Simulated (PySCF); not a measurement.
Molecule: `BC1=CC/1=C/C`, C5H7B.

Geometry:
```
atom   x (Å)   y (Å)   z (Å)
  B1   1.998  -0.980  -0.459
  C2   1.332   0.350  -0.211
  C3   1.142   1.666  -0.129
  C4  -0.015   0.902   0.105
  C5  -1.289   0.649   0.395
  C6  -1.896  -0.717   0.441
  H7   1.717  -1.597  -1.459
  H8   2.749  -1.459   0.356
  H9   1.605   2.635  -0.307
 H10  -1.929   1.508   0.629
 H11  -2.681  -0.850  -0.323
 H12  -1.135  -1.495   0.266
 H13  -2.367  -0.925   1.417
```

Spin–spin couplings on one PBE0-D3(BJ)/def2-SVP geometry, PySCF 2.14.0 with density-fitted response routines, gas phase, non-relativistic, equivalent pairs averaged (spin–dipole term only in couplings to heteroatoms); isotopes ¹³C, ¹H, ¹¹B; functional B3LYP.

**Question.** How do the couplings (Hz) change with the basis set? Times are CPU seconds on 1 thread of an Arm Neoverse V1, shared host. Far from the basis limit: 6-31G*, pcJ-0, def2-TZVP, cc-pVTZ.

**Answer.** 
```tsv
basis set	functions	¹J(C3,H9)	¹J(C5,H10)	¹J(B1,H7)	¹J(C6,H11)	¹J(C4,C5)	¹J(B1,C2)	¹J(C5,C6)	core-s
6-31G*	98	220.6	167.9	154.3	141.4	121.0	101.9	64.5	10
pcJ-0	99	225.9	149.7	132.6	113.4	87.2	66.3	41.1	10
def2-TZVP	228	234.4	161.3	141.0	125.0	115.7	91.3	51.7	36
cc-pVTZ	278	230.8	152.2	141.4	116.9	134.7	84.4	41.0	48
```

The Fermi-contact term samples the wavefunction at the nucleus, which is why sets with added tight s functions (names with J) are made for couplings.
